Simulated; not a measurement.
Reactions of CH8AlNSSi (`CS[SiH2][AlH][NH2]`).

Computed with an electronic-structure code on PBE0-D4/def2-TZVP structures; ΔE is electronic, products minus reactants. CCSD(T)/CBS adds triple-zeta CCSD(T) − MP2 to the extrapolated MP2 energy (def2 sets, frozen cores). This one scheme is used for every species. DFT in def2-TZVPP. def2 core potentials past Kr. For Ge, Se, Te outer-core shells are correlated without core-valence functions, which leaves a few kJ/mol of doubt a bond. Scalar relativity is left out up to krypton. One conformer a species, not always the lowest.

```json
{"reaction": "`CS[SiH2][AlH][NH2]` + `C[SiH2]Cl` → `[NH2][AlH][CH2][SiH2]Cl` + `CS[SiH3]`", "CCSD(T)/CBS(def2) (kJ/mol)": "-13"}
{"reaction": "`CS[SiH2][AlH][NH2]` + `BO` → `CS[SiH2]BO` + `[NH2][AlH2]`", "CCSD(T)/CBS(def2) (kJ/mol)": "30"}
{"reaction": "`CS[SiH2][AlH][NH2]` + `NC([SiH3])S` → `CNC([SiH3])S` + `[NH2][AlH][SiH2]S`", "CCSD(T)/CBS(def2) (kJ/mol)": "?"}
{"reaction": "`CS[SiH2][AlH][NH2]` + `P[TeH]` → `[NH2][AlH][SiH2][TeH]` + `CSP`", "CCSD(T)/CBS(def2) (kJ/mol)": "7"}
{"reaction": "`CS[SiH2][AlH][NH2]` + `BO` → `BO[SiH2]SC` + `[NH2][AlH2]`", "CCSD(T)/CBS(def2) (kJ/mol)": "?"}
{"reaction": "`CS[SiH2][AlH][NH2]` + `BCl` → `CS[SiH2]BCl` + `[NH2][AlH2]`", "CCSD(T)/CBS(def2) (kJ/mol)": "22"}
{"reaction": "`CS[SiH2][AlH][NH2]` + `NC(F)S` → `CSC(N)F` + `[NH2][AlH][SiH2]S`", "CCSD(T)/CBS(def2) (kJ/mol)": "-24"}
{"reaction": "`CS[SiH2][AlH][NH2]` + `[OH][GeH2][F]` → `CS[SiH2]O` + `[NH2][AlH][GeH2][F]`", "CCSD(T)/CBS(def2) (kJ/mol)": "-80"}
{"reaction": "`CS[SiH2][AlH][NH2]` + `C#C[SeH]` → `[NH2][AlH][SiH3]` + `CSC#C[SeH]`", "CCSD(T)/CBS(def2) (kJ/mol)": "?"}
{"reaction": "`CS[SiH2][AlH][NH2]` + `NBO` → `[NH2][AlH][NH2]` + `CS[SiH2]BO`", "CCSD(T)/CBS(def2) (kJ/mol)": "58"}
```

Task: Fill in the missing values. (Best estimate.)

Result: Computed: `CS[SiH2][AlH][NH2]` + `NC([SiH3])S` → `CNC([SiH3])S` + `[NH2][AlH][SiH2]S`: +14.6 kJ/mol; `CS[SiH2][AlH][NH2]` + `BO` → `BO[SiH2]SC` + `[NH2][AlH2]`: -86.5 kJ/mol; `CS[SiH2][AlH][NH2]` + `C#C[SeH]` → `[NH2][AlH][SiH3]` + `CSC#C[SeH]`: +74.0 kJ/mol.

Largest T1 diagnostic: 0.014, for `BO`.

Wall-clock times of runs on species here (4 to 14 atoms): PBE0-D4/def2-TZVPP single point (26 runs), 0.55 to 6 s each on 2 to 4 threads; PBE0-D4/def2-TZVP relaxation (26 runs), 3.1 s to 2.2 min each on 2 to 4 threads; CCSD(T)/def2-TZVPP single point (26 runs), 1.1 s to 16 min each on 2 to 4 threads, plus one NVIDIA H100 GPU for one of the runs; PBE0-D4/def2-TZVP vibrational analysis (18 runs), 3.1 s to 3 min each on 2 to 4 threads. They ran on various AMD EPYC, Arm Neoverse and Intel Xeon processors (where recorded). Some hosts and some GPUs were shared, and the program was a development build.
